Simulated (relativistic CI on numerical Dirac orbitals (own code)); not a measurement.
**Level scheme of No21+**

Calculated at this level of theory: Dirac-Coulomb-Breit CI, KLI orbitals optimised for each configuration, model QED, unscaled Slater integrals (own radial code, finite nucleus).

CI space (outside the closed core [Xe] 4f14): 5d¹⁰5f6s², 5d¹⁰5f²6s, 5d¹⁰5f6s6p, 5d¹⁰6s²6p, 5d¹⁰6s6p², 5d¹⁰5f6s6d, 5d¹⁰6s²5g, 5d⁹5f²6s², 5d¹⁰6s²6d, 5d¹⁰5f²6d, 5d¹⁰5f6s6f, 5d¹⁰5f²5g, 5d¹⁰5f6p6d, 5d¹⁰5f6s6g, 5d¹⁰6s²7s, 5d¹⁰5f6s5g, 5d¹⁰5f5g6p, 5d¹⁰6s²6f, 5d¹⁰6s6p6f, 5d¹⁰5f6s7s, 5d¹⁰6s6d², 5d⁹5f6s²5g, 5d¹⁰6s²7p, 5d¹⁰5f³, 5d⁹5f⁴, 5d¹⁰5f6p², 5d¹⁰6p³, 5d¹⁰5g6p², 5d⁹5f²6p², 5d¹⁰5f²6p, 5d⁹5f³6p, 5d¹⁰6s6p6d, 5d¹⁰6p²6d, 5d¹⁰6p6d², 5d¹⁰6s5g6p, 5d¹⁰5g6p6d. Double excitations out of closed p, d and f shells are left out; levels of such configurations are missing from the list, as are those of other unlisted configurations, and high levels can miss mixing partners. Some configurations lack a partner that the ground configuration has and come out too high, among them 5d¹⁰6s²7s, 5d¹⁰6s²6f, 5d⁹5f6s²5g, 5d¹⁰6s²7p.

The lowest level is 5d¹⁰5f6s² ²F°5/2, with 99 % of that term; Hund's rules for 5d¹⁰5f6s² give ²F° with J = 5/2, in agreement.

```
No.  Configuration  Term     J   E (eV)   %  Next component (%)  Landé g
  1      5d¹⁰5f6s²   ²F°   5/2   0.0000  99     1 5d¹⁰5f6p² ²F°    0.855
  2      5d¹⁰5f6s²   ²F°   7/2   3.8717  99     1 5d¹⁰5f6p² ²F°    1.141
  3      5d¹⁰5f²6s    ⁴H   7/2  12.3228  87               11 ²G    0.693
  4      5d¹⁰5f²6s    ⁴H   9/2  13.2188  60               22 ²H    0.984
  5      5d¹⁰5f²6s    ⁴F   3/2  13.9192  83               15 ²D    0.470
  6      5d¹⁰5f²6s    ⁴F   5/2  14.6297  64               18 ²D    1.043
  7      5d¹⁰5f²6s    ⁴H  11/2  16.1359  91                8 ²H    1.127
  8      5d¹⁰5f²6s    ⁴H   9/2  16.6465  33               28 ²G    1.091
  9      5d¹⁰5f²6s    ⁴F   7/2  16.7991  85               11 ²G    1.181
 10      5d¹⁰5f²6s    ²H   9/2  17.6927  59               27 ⁴F    1.041
 11      5d¹⁰5f²6s    ²F   5/2  18.0817  48               33 ⁴F    1.001
 12      5d¹⁰5f²6s    ²G   7/2  18.1242  53               31 ²F    0.974
 13      5d¹⁰5f²6s    ⁴H  13/2  18.3955  84               16 ²I    1.205
 14      5d¹⁰5f²6s    ⁴P   1/2  18.6699  80               13 ²S    2.460
 15      5d¹⁰5f²6s    ⁴P   5/2  19.9211  48               30 ²F    1.287
 16      5d¹⁰5f²6s    ⁴P   3/2  19.9760  59               28 ²D    1.340
 17      5d¹⁰5f²6s    ²H  11/2  20.0716  53               43 ²I    1.018
 18      5d¹⁰6s²6p   ²P°   1/2  20.5712  99                        0.664
 19      5d¹⁰5f²6s    ⁴P   3/2  21.0344  37               31 ²D    1.257
 20      5d¹⁰5f²6s    ²G   9/2  21.0365  48               45 ⁴F    1.200
 21      5d¹⁰5f²6s    ²I  13/2  22.0602  84               16 ⁴H    1.099
 22      5d¹⁰5f²6s    ²F   7/2  22.3643  67               24 ²G    1.080
 23      5d¹⁰5f²6s    ²P   1/2  22.4491  85               11 ⁴P    0.925
 24      5d¹⁰5f²6s    ²I  11/2  22.6670  56               38 ²H    0.997
 25      5d¹⁰5f²6s    ²D   5/2  23.8313  48               43 ⁴P    1.348
 26      5d¹⁰5f²6s    ²P   3/2  25.1941  69               25 ²D    1.192
 27        5d¹⁰5f³   ⁴I°   9/2  29.1935  72              24 ²H°    0.784
 28      5d¹⁰5f²6s    ²S   1/2  29.5259  83                8 ⁴P    1.948
 29     5d¹⁰5f6s6p    ⁴G   5/2  31.2789  65               15 ²F    0.713
 30        5d¹⁰5f³   ⁴F°   3/2  31.9573  44              35 ²D°    0.749
 31        5d¹⁰5f³   ⁴I°  11/2  32.2318  91               8 ²H°    0.974
 32     5d¹⁰5f6s6p    ⁴G   7/2  33.4277  45               25 ²G    1.013
 33        5d¹⁰5f³   ⁴G°   5/2  33.6410  47              22 ⁴F°    0.796
 34        5d¹⁰5f³   ²G°   9/2  33.9622  35              26 ²H°    1.007
 35     5d¹⁰5f6s6p    ⁴F   3/2  34.2330  53               34 ²D    0.631
 36        5d¹⁰5f³   ⁴I°  13/2  34.2722  72              25 ²K°    1.062
 37     5d¹⁰5f6s6p    ²D   5/2  34.5028  25               23 ⁴D    1.071
 38        5d¹⁰5f³   ⁴S°   3/2  34.7679  46              26 ⁴F°    1.400
 39        5d¹⁰5f³   ⁴F°   5/2  34.8633  58              28 ⁴G°    0.921
 40        5d¹⁰5f³   ²G°   7/2  35.0293  51              33 ⁴F°    1.019
 41     5d¹⁰5f6s6p    ⁴D   7/2  35.7643  40               26 ⁴F    1.244
 42        5d¹⁰5f³   ⁴I°  15/2  35.7750  46              39 ²K°    1.107
 43        5d¹⁰5f³   ⁴G°   7/2  36.0885  66              25 ⁴F°    1.061
 44        5d¹⁰5f³   ²H°  11/2  37.0437  46              26 ²I°    1.085
 45        5d¹⁰5f³   ²K°  13/2  37.1151  66              28 ⁴I°    0.989
```

Energies count from the lowest computed level; ° marks odd parity.

The mean weight of the leading LS term, summed over parents, in these 45 levels is 63 %, and that of the leading jj configuration (from the same eigenvectors) 87 %, so jj coupling describes them better and the LS labels are nominal.

At this charge transitions that keep the count of f electrons are usually good to a few per cent. Terms inside the open d or f shell come out 10 to 20 % too wide with unscaled integrals. Levels that differ in their count of f electrons can be misplaced by several ten thousand cm⁻¹, since the correlation energy of f electrons is missing or only estimated; rates across such gaps can be off by orders of magnitude.

LS names give the leading component of a level, which can be under half, so a name can repeat, a term be missing and a line seem to break the LS rules.

The run behind this took 11 s (wall time) on one thread of Arm Neoverse V2. The host was shared, so the time is rough.
